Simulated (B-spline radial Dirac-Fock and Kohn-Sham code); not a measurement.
**6p1/2 photoionisation of Fr⁵⁺ near threshold**

System: Fr⁵⁺ in the configuration [Xe] 4f14 5d10 6s2 6p2. The computed 6p1/2 threshold is 67.77 eV; without correlation, outer thresholds are uncertain by 1 to 2 eV. With an open shell the threshold is an average over the terms of the final ion.

Input of the calculation (task.json; shells as n, l, electrons):

```json
{"items": [{
  "Z": 87,
  "q": 5,
  "cfg": [[1, 0, 2], [2, 0, 2], [2, 1, 6], [3, 0, 2], [3, 1, 6], [3, 2, 10], [4, 0, 2], [4, 1, 6], [4, 2, 10], [4, 3, 14], [5, 0, 2], [5, 1, 6], [5, 2, 10], [6, 0, 2], [6, 1, 2]],
  "A": 223,
  "rrms": 5.6951,
  "do": ["binding", "quiet", "photo", "scan"],
  "hv": [44.3, 52.9, 85.6, 92.6, 114.0, 130.0, 492.0, 625.0, 651.0, 1400.0, 1560.0, 1670.0, 2330.0, 2570.0, 2890.0, 3350.0, 5430.0, 5890.0, 14900.0, 20000.0, 40100.0, 48200.0, 78400.0, 91200.0]
}]}
```

Command: `python xray_run.py task.json out`

The computed values come from an atomic code on a B-spline grid: a relativistic central-field model (Hartree-Slater potential of the initial state, Latter tail, multipole expansion of the photon field, Dirac-Fock thresholds). Interchannel coupling and autoionising resonances are not included, so magnitudes near threshold are approximate.

| kinetic energy (eV) | σ (Mb) | β |
| --- | --- | --- |
| 1.5 | 0.176 | 1.86 |
| 2.3 | 0.170 | 1.83 |
| 3.7 | 0.161 | 1.79 |
| 5.7 | 0.148 | 1.74 |
| 9.0 | 0.131 | 1.67 |
| 14.0 | 0.104 | 1.56 |
| 21.9 | 0.0807 | 1.43 |
| 34.2 | 0.0569 | 1.23 |
| 53.5 | 0.0345 | 0.93 |
| 83.7 | 0.0186 | 0.52 |
| 130.9 | 0.00933 | 0.12 |
| 204.6 | 0.00484 | -0.02 |
| 319.9 | 0.00277 | 0.24 |

The cross section shows no minimum in this range. It is largest at the lowest energy, 0.176 Mb. β ranges from -0.02 (at 204.6 eV) to 1.86.

Run: 11 s of CPU time on 1 thread of Neoverse-N1 (shared host), peak memory 0.43 GiB.
